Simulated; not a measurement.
Reactions of B₂FH₃O, SMILES `BOBF`.

Program: an electronic-structure code. Geometries: PBE0-D4/def2-TZVP. ΔE: electronic, gas phase. CCSD(T)/CBS adds triple-zeta CCSD(T) − MP2 to the extrapolated MP2 energy (def2 sets, frozen cores). This one scheme is used for every species. DFT in def2-TZVPP. B3LYP here is the variant with VWN-RPA as its local correlation; programs differ in this. For Ge, Se outer-core shells are correlated without core-valence functions, which leaves a few kJ/mol of doubt a bond. Scalar relativity is left out up to krypton. Each species was taken in one conformer, which may not be the lowest.

| reaction | B3LYP-D4 (kJ/mol) | MP2/CBS(def2) (kJ/mol) | ωB97M-V (kJ/mol) | CCSD(T)/CBS(def2) (kJ/mol) |
| --- | --- | --- | --- | --- |
| `BOBF` + `C=C1C[SiH2]1` → `B[SiH]1CC1=C` + `OBF` | 116 | 121 | 122 | 117 |
| `BOBF` + `[AlH2][SiH2][SiH3]` → `BOB[SiH2][AlH2]` + `F[SiH3]` | 48 | 50 | 55 | 52 |
| `BOBF` + `N=C=O` → `O=C=NBF` + `BO` | 3 | 6 | 6 | 8 |
| `BOBF` + `[CH3][GeH2][CH3]` → `B[CH2][GeH2][CH3]` + `OBF` | 93 | 87 | 89 | 89 |
| `BOBF` + `OBO` → `OBOBF` + `BO` | -4 | -1 | -2 | -1 |
| `BOBF` + `NCC[CH2][AlH2]` → `FBC[CH2][AlH2]` + `BOCN` | 130 | 139 | 133 | 136 |
| `BOBF` + `N[SiH3]` → `FBN[SiH3]` + `BO` | -13 | -11 | -13 | -11 |
| `BOBF` + `C[SiH](F)[SeH]` → `FB[SeH]` + `BO[SiH](C)F` | 12 | 13 | 14 | 12 |
| `BOBF` + `C[NH][AlH][F]` → `BOB` + `C[NH][Al]([F])[F]` | -16 | -28 | -14 | -23 |
| `BOBF` + `C#C[SeH]` → `C#C[Se]BF` + `BO` | 53 | 47 | 54 | 50 |

Largest T1 diagnostic: 0.018, for `N=C=O`.

Wall-clock times of runs on species here (4 to 15 atoms): PBE0-D4/def2-TZVPP single point (27 runs), 0.55 to 5.5 s each; B97M-V/def2-TZVPP single point (21 runs), 2 to 13 s each; PBE0-D4/def2-TZVP relaxation (27 runs), 2.8 s to 2.9 min each; PBE0-D4/def2-TZVP vibrational analysis (21 runs), 7.5 s to 4.2 min each. They ran on 2 to 4 threads of various AMD EPYC, Arm Neoverse and Intel Xeon processors (where recorded). Some hosts were shared, and the program was a development build.
